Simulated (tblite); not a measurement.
Start geometry of `c12c(cccc2c2ccccc2c2ccccc12)N(C)C` from a force field or distance geometry (Å):
```
atom  x, y, z in Å
C1     3.253   -0.494   -1.590
N2     2.863    0.042   -0.256
C3     3.812   -0.185    0.894
C4     1.707    0.824   -0.067
C5     2.007    2.203   -0.059
C6     1.043    3.157   -0.017
C7    -0.271    2.797    0.044
C8    -0.571    1.464    0.063
C9    -1.918    1.107    0.113
C10   -2.931    2.047    0.162
C11   -4.285    1.699    0.205
C12   -4.664    0.383    0.213
C13   -3.648   -0.569    0.175
C14   -2.304   -0.235    0.113
C15   -1.303   -1.200    0.073
C16   -1.676   -2.533    0.123
C17   -0.712   -3.534    0.107
C18    0.595   -3.246    0.059
C19    0.946   -1.878    0.025
C20    0.041   -0.862    0.028
C21    0.406    0.465    0.012
H22    2.349   -0.665   -2.194
H23    3.905    0.252   -2.087
H24    3.807   -1.423   -1.474
H25    4.305    0.745    1.196
H26    4.499   -0.985    0.614
H27    3.207   -0.553    1.741
H28    3.042    2.535   -0.111
H29    1.319    4.193   -0.024
H30   -0.978    3.606    0.092
H31   -2.748    3.116    0.159
H32   -5.056    2.473    0.245
H33   -5.706    0.096    0.248
H34   -3.977   -1.586    0.176
H35   -2.687   -2.888    0.146
H36   -1.014   -4.567    0.130
H37    1.334   -4.021    0.049
H38    1.995   -1.740    0.037
```

What comes out of this run: GFN2-xTB geometry optimisation, gas phase in tblite 0.8.0?

```
atom  x, y, z in Å
C1     2.5421   -0.6639   -1.6183
N2     2.7811   -0.0177   -0.3451
C3     4.1733    0.2988   -0.1433
C4     1.8072    0.8575    0.1327
C5     2.1358    2.1525    0.5142
C6     1.1547    3.0429    0.9208
C7    -0.1721    2.6960    0.8360
C8    -0.5472    1.4024    0.4540
C9    -1.9353    1.0560    0.2007
C10   -2.9340    2.0361    0.1323
C11   -4.2208    1.7302   -0.2443
C12   -4.5486    0.4257   -0.5914
C13   -3.5909   -0.5583   -0.5176
C14   -2.2856   -0.2768   -0.0979
C15   -1.2952   -1.3191    0.0843
C16   -1.6616   -2.6685    0.1636
C17   -0.7372   -3.6510    0.4288
C18    0.5865   -3.2995    0.6647
C19    0.9714   -1.9825    0.5849
C20    0.0600   -0.9676    0.2578
C21    0.4556    0.4301    0.2473
H22    1.4772   -0.7253   -1.8212
H23    3.0207   -0.1058   -2.4342
H24    2.9535   -1.6758   -1.6054
H25    4.5448    1.0764   -0.8258
H26    4.7543   -0.6084   -0.3189
H27    4.3360    0.6171    0.8852
H28    3.1591    2.4895    0.4793
H29    1.4361    4.0338    1.2465
H30   -0.9181    3.4316    1.0869
H31   -2.6983    3.0649    0.3512
H32   -4.9687    2.5081   -0.2918
H33   -5.5487    0.1857   -0.9214
H34   -3.8565   -1.5626   -0.8091
H35   -2.6965   -2.9511    0.0507
H36   -1.0443   -4.6853    0.4844
H37    1.3100   -4.0584    0.9255
H38    1.9896   -1.7169    0.8153
```

The energy falls by 143.6 kJ/mol over 246 L-BFGS steps, the largest force on an atom goes from 4.13 to 0.009 eV/Å, and the atoms move by 0.814 Å rms after alignment. The bond that changes most is C20–C21 (both ends ring-fusion aromatic carbon), which lengthens by 0.076 Å. Bonds longer at the end by more than 0.005 Å: 21 of 41; shorter: 14. Among the angles that change most is N2–C4–C21, from 130.6° to 120.2°. Among the dihedrals that turn most is C3–N2–C4–C5, from 78° to 15°. Rotational constants go from 507.0, 300.3, 196.7 to 475.8, 300.9, 198.3 MHz. The orientation of the end geometry is arbitrary; only internal coordinates are fixed.

Its GFN2-xTB frequencies are all real (lowest 41 cm⁻¹). One conformer, not necessarily the lowest.

The numbers are calculated, not measured.

Wall-clock times with 38 atoms in the input: GFN2-xTB harmonic vibrations run, 4.7 s; GFN2-xTB geometry optimisation, 5.4 s. They ran on 4 threads of Arm Neoverse N1. This isn't a like-for-like benchmark. The hosts were shared with other jobs, which can slow a run.
